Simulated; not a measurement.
**Abstraction of Br: BBrF2 + GeH(CH3)2 → BF2 + GeH(CH3)2Br**

Species: BBrF2 `FB(F)Br`, singlet; GeH(CH3)2, doublet; BF2 `F[B]F`, doublet; GeH(CH3)2Br, singlet. A radical takes Br: the energy is the difference in strength between the B–Br bond broken and the Ge–Br bond made.

Shapes, held fixed at every level: PBE0-D4/def2-TZVP. Programs: an electronic-structure code. Electronic energies: no zero-point or thermal term.

(1) Estimate ΔE of this reaction.

## Answers

(1) The highest level, CCSD(T)/def2-TZVPP, gives ΔE = +57.5 kJ/mol; the levels span +52.1 to +66.4. The column of differences is taken from that level and isn't an error. No measured value is set beside it here. Open shells run unrestricted. Relativity is left out for Br, Ge. Outer-core shells of Br, Ge are correlated, in sets that cover them unevenly.

```tsv
level	kind	ΔE (kJ/mol)	less CCSD(T)/def2-TZVPP
MP2/def2-TZVPP	perturbation theory	+52.1	-5.4
PBE-D4/def2-TZVPP	GGA	+59.5	+2.0
r2SCAN-D4/def2-TZVPP	meta-GGA	+54.2	-3.3
PBE0-D4/def2-TZVPP	global hybrid	+56.6	-0.9
wB97M-V/def2-TZVPP	range-separated hybrid	+66.4	+8.9
B2PLYP/def2-TZVPP	double hybrid	+57.5	0.0
CCSD(T)/def2-TZVPP	coupled cluster or CI	+57.5	0.0
```

Cost: 27 timed runs behind this (inputs of 3 to 11 atoms) took 0.85 s to 4.5 min of wall time each (median 5.5 s), on 2 to 4 threads of various AMD EPYC and Arm Neoverse processors (where recorded), plus one NVIDIA H100 GPU for one of the runs. Some hosts and some GPUs were shared, so the times are rough. The program was a development build.
